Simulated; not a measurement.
The numbers below are computed, except where a source is named.
Th4+, configuration [Rn].

Code: a radial shooting solver on a logarithmic mesh with Libxc functionals. Model: Dirac Kohn-Sham, PBE, spin-unpolarised, spherical densities, point nucleus.

Energy parts (hartree):
total: -26534.1372
kinetic: 32187.0907
electron-nucleus: -68084.8796
Hartree: 9822.2330
exchange-correlation: -458.5813

Orbitals (lengths in bohr, moments of r in powers of bohr):
1s1/2: occ. 2; eigenvalue (hartree) -4036.927; <1/r> 118.3
2s1/2: occ. 2; eigenvalue (hartree) -748.7278; <1/r> 29.75
2p1/2: occ. 2; eigenvalue (hartree) -721.3203; <1/r> 29.64
2p3/2: occ. 4; eigenvalue (hartree) -595.0906; <1/r> 22.21
3s1/2: occ. 2; eigenvalue (hartree) -188.5247; <1/r> 10.84
3p1/2: occ. 2; eigenvalue (hartree) -176.1179; <1/r> 10.74
3p3/2: occ. 4; eigenvalue (hartree) -147.2044; <1/r> 8.775
3d3/2: occ. 4; eigenvalue (hartree) -127.4757; <1/r> 8.678
3d5/2: occ. 6; eigenvalue (hartree) -121.5465; <1/r> 8.274
4s1/2: occ. 2; eigenvalue (hartree) -48.30705; <1/r> 4.639
4p1/2: occ. 2; eigenvalue (hartree) -42.76377; <1/r> 4.525
4p3/2: occ. 4; eigenvalue (hartree) -35.31189; <1/r> 3.851
4d3/2: occ. 4; eigenvalue (hartree) -26.45859; <1/r> 3.668
4d5/2: occ. 6; eigenvalue (hartree) -25.08113; <1/r> 3.526
4f5/2: occ. 6; eigenvalue (hartree) -13.47009; <1/r> 3.248
4f7/2: occ. 8; eigenvalue (hartree) -13.11890; <1/r> 3.195
5s1/2: occ. 2; eigenvalue (hartree) -11.58178; <1/r> 2.038
5p1/2: occ. 2; eigenvalue (hartree) -9.47412; <1/r> 1.924
5p3/2: occ. 4; eigenvalue (hartree) -7.76583; <1/r> 1.678
5d3/2: occ. 4; eigenvalue (hartree) -4.68805; <1/r> 1.454
5d5/2: occ. 6; eigenvalue (hartree) -4.43628; <1/r> 1.403
6s1/2: occ. 2; eigenvalue (hartree) -2.86920; <1/r> 0.8744
6p1/2: occ. 2; eigenvalue (hartree) -2.24820; <1/r> 0.7832
6p3/2: occ. 4; eigenvalue (hartree) -1.93884; <1/r> 0.6917

The highest occupied level is 6p3/2 at -52.758 eV. The density falls to 0.001 e/bohr^3 at r = 3.50 bohr.

Timing: the calculation behind this needed 0.24 s of wall time on one thread (processor not recorded).
